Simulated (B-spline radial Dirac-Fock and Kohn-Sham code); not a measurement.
**Magnetic form factor of the 5d shell of Mt³²⁺**

System: Mt³²⁺, configuration 1s2 2s2 2p6 3s2 3p6 3d10 4s2 4p6 4d10 4f14 5s2 5p6 5d9 (predicted ground configuration).

The computed values come from a radial finite-basis atomic code: configuration-average Dirac-Fock orbitals. ⟨j_K⟩ is the integral of the 5d radial density with the spherical Bessel function j_K(4πsr), s = sin θ/λ.

```csv
s (Å⁻¹),⟨j0⟩,⟨j2⟩,⟨j4⟩
0,1.0000,0.0000,0.0000
0.05,0.9934,0.0026,0.0000
0.1,0.9738,0.0104,0.0000
0.15,0.9418,0.0230,0.0002
0.2,0.8985,0.0398,0.0006
0.25,0.8453,0.0600,0.0013
0.3,0.7838,0.0828,0.0027
0.35,0.7158,0.1070,0.0048
0.4,0.6434,0.1317,0.0078
0.45,0.5686,0.1558,0.0118
0.5,0.4932,0.1784,0.0170
0.6,0.3481,0.2155,0.0307
0.7,0.2203,0.2380,0.0483
0.8,0.1176,0.2437,0.0685
0.9,0.0434,0.2331,0.0892
1,-0.0028,0.2091,0.1080
1.1,-0.0249,0.1759,0.1229
1.2,-0.0283,0.1382,0.1323
1.4,-0.0030,0.0658,0.1325
1.6,0.0322,0.0151,0.1111
```

Radial moments of the shell: ⟨r²⟩ = 0.3598, ⟨r⁴⟩ = 0.1800, ⟨r⁶⟩ = 0.1145 in powers of bohr.
